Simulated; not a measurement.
Diborane 1,1-di Me (C₂H₁₀B₂). The state is a triplet with charge 0. Geometry PBE0-D4/def2-SVP, that of the neutral singlet; atoms count from 1.

```csv
atom,x (Å),y (Å),z (Å)
B1,-0.037,0.010,0.051
C2,0.368,-0.601,1.452
C3,-1.354,0.871,-0.118
H4,1.029,0.680,-0.493
B5,1.013,-0.278,-1.371
H6,2.016,-0.934,-1.235
H7,0.698,0.189,-2.437
H8,0.010,-0.965,-0.913
H9,-0.430,-1.267,1.819
H10,0.462,0.202,2.203
H11,1.309,-1.169,1.441
H12,-1.321,1.747,0.551
H13,-2.234,0.283,0.193
H14,-1.528,1.231,-1.142
```

At PBE0-D4/def2-TZVP a singlet of charge 0 lies 6.51 eV below the triplet at the same geometry.

(1) Estimate the Mulliken populations from the PBE0/def2-TZVP orbitals of the program.

(2) Where does the spin sit?

(3) And the Mayer bond orders between bonded heavy atoms (over 0.3)?

## Answers

(1) 
```tsv
atom	charge (e)	spin (α − β)
B1	-0.18	0.63
C2	-0.39	0.20
C3	-0.39	0.20
H4	0.20	-0.05
B5	-0.50	0.71
H6	0.09	0.12
H7	0.09	0.12
H8	0.20	-0.05
H9	0.14	0.02
H10	0.14	0.02
H11	0.16	0.02
H12	0.14	0.02
H13	0.14	0.02
H14	0.16	0.02
```
Mulliken values and Mayer orders depend strongly on the basis.

(2) Summed by element: B 1.34, C 0.39, H 0.27, of 2 unpaired in all. Largest on single atoms: B5 0.71, B1 0.63, C2 0.20.

(3) B1–C2 0.88 (1.58 Å); B1–C3 0.88 (1.58 Å); B1–B5 0.65 (1.79 Å).
